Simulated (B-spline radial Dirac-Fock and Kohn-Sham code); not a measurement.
The computed values come from a B-spline atomic structure program: relaxed Dirac-Fock hole states (ΔSCF) with Breit and QED corrections and a finite nucleus. Free atoms and ions in their tabulated ground configurations, energies from the vacuum level.

**Question.** Order these levels by binding energy, lowest first.
A. Po⁷⁺ 5p3/2
B. As⁺ 3s
C. Pt⁷⁺ 4f7/2
D. Pu³⁺ 5s
E. Bi⁷⁺ 4f5/2
F. Ho⁺ 4s

**Answer.** C (189.0 eV), A (204.9 eV), B (228.0 eV), E (269.1 eV), D (390.2 eV), F (447.4 eV).
